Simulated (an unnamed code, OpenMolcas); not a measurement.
How basis sets differ on CH8BNSi (SMILES BN(C)[SiH3])

The species is CH8BNSi (12 atoms), meant as a singlet with charge 0. SMILES: `BN(C)[SiH3]`. The coordinates come from a PBE0-D4/def2-TZVP relaxation.

Quantity: the HOMO–LUMO gap, in eV. The values are calculated.

| level | kind | program | value (eV) |
| --- | --- | --- | --- |
| HF/ANO-RCC-MB (DKH2) | Hartree–Fock | OpenMolcas | 16.24 |
| HF/STO-3G | Hartree–Fock | unnamed code | 17.86 |
| HF/3-21G | Hartree–Fock | OpenMolcas | 15.14 |
| HF/6-31G (RICD fitting) | Hartree–Fock | OpenMolcas | 14.76 |
| HF/6-31G* (spherical functions) | Hartree–Fock | unnamed code | 14.93 |

The values span 14.76 to 17.86 eV. A Hartree–Fock LUMO above zero doesn't converge with the basis: it sinks as sets grow more diffuse. Orbital gaps aren't excitation energies.
